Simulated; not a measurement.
Consider the formal exchange of groups at the Se–Ga bond: `C[Se][Ga]([F])[F]` + `C#C` → `C#C[Se]C` + `[F][GaH][F]`.

Gas-phase electronic energies from the program, PBE0-D4/def2-TZVP geometries. CBS: MP2 limit from def2 TZ/QZ plus the TZ coupled-cluster correction, frozen cores. This one scheme is used for every species. DFT in def2-TZVPP. For Ga, Se outer-core shells are correlated without core-valence functions, which leaves a few kJ/mol of doubt a bond. Scalar relativity is left out up to krypton. Each species was taken in one conformer, which may not be the lowest.

`C[Se][Ga]([F])[F]`:

```xyz
8

C    -0.839    0.863    0.816
Se    1.019    1.027    0.198
Ga    1.102   -0.935   -0.964
F    -0.270   -2.014   -1.016
F     2.486   -1.505   -1.851
H    -0.987   -0.078    1.338
H    -0.987    1.694    1.502
H    -1.524    0.948   -0.023
```

`C#C`:

Cartesian coordinates in Å:
```
C -0.422 0.378 -0.193
C 0.422 -0.378 0.193
H -1.173 1.051 -0.535
H 1.173 -1.051 0.535
```

`C#C[Se]C`:

```xyz
8

C    -0.645   -1.440    1.741
C     0.161   -0.916    1.015
Se    1.432   -0.161   -0.048
C     0.248    0.953   -1.122
H    -1.360   -1.902    2.381
H    -0.458    0.324   -1.659
H    -0.268    1.663   -0.481
H     0.891    1.480   -1.826
```

`[F][GaH][F]`:

Cartesian coordinates in Å:
```
F 1.628 -0.148 -0.410
Ga -0.058 -0.083 0.018
F -0.644 1.553 0.109
H -0.926 -1.322 0.283
```

```
             level  ΔE (kJ/mol)  difference from CCSD(T)/CBS
            PBE-D4        114.1                        -12.5
        r2SCAN0-D4        123.6                         -3.0
      CAM-B3LYP-D4        119.0                         -7.6
           ωB97X-V        118.3                         -8.3
            B2PLYP        119.5                         -7.1
          PBE-QIDH        120.4                         -6.2
            revPBE        112.7                        -13.9
              BLYP        115.0                        -11.6
             BHLYP        124.0                         -2.6
         CAM-B3LYP        117.6                         -9.0
           LC-ωPBE        115.6                        -11.0
RPA@PBE/def2-TZVPP        116.5                        -10.1
     HF/def2-TZVPP        130.2                          3.6
   CCSD/def2-TZVPP        122.8                         -3.8
CCSD(T)/def2-TZVPP        121.0                         -5.6
    CCSD/CBS(def2)        128.4                          1.8
       CCSD(T)/CBS        126.6                            0
```

Largest T1 diagnostic among the species: 0.015.

Leaving LDA and LC-ωPBE aside and taking each functional with its dispersion term where it has one, the values, not all of them listed here, spread over 18.5 kJ/mol, from B97M-V to BHLYP-D4. LDA lies −4.7 kJ/mol from PBE without D4. From r2SCAN to r2SCAN0 (25 % exact exchange), in def2-TZVPP and without D4, ΔE moves by +3.2 kJ/mol.

CCSD(T)/CBS has its own doubt, a few kJ/mol and more with outer-core shells, so smaller differences from it don't rank the levels.

Wall-clock times of runs on species here (4 to 8 atoms): PBE-D4/def2-TZVPP single point (4 runs), 0.4 to 3 s each; BHLYP-D4/def2-TZVPP single point (4 runs), 0.4 to 4.5 s each; LC-wPBE/def2-TZVPP single point (3 runs), 0.65 to 3.4 s each; wB97X-V/def2-TZVPP single point (4 runs), 0.85 to 11 s each; PBE0-D4/def2-TZVP relaxation (4 runs), 2.4 to 43 s each; PBE0-D4/def2-TZVP vibrational analysis (4 runs), 6 s to 3 min each. They ran on 2 to 4 threads of Arm Neoverse V1 or Arm Neoverse V2 (where recorded). Some hosts were shared, so the times are rough. The program was a development build.
